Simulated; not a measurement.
Species: C₄H₄N₂, SMILES `c1cncnc1` (charge 0, multiplicity 1).

Q: Give a relaxed geometry from PBE0-D4/def2-TZVP.

A: the end point of this relaxation (outside a Z-matrix the atoms follow the SMILES, hydrogens last).
Z-matrix (Å, degrees):
```
C
H 1 1.0826
C 1 1.3843 2 121.78
N 3 1.3281 1 122.28 2 -180.00
C 4 1.3272 3 115.93 1 0.00
N 5 1.3272 4 127.14 3 0.00
C 6 1.3281 5 115.93 4 0.00
H 5 1.0867 6 116.43 7 180.00
H 7 1.0869 6 116.59 5 180.00
H 3 1.0869 4 116.59 5 -180.00
```
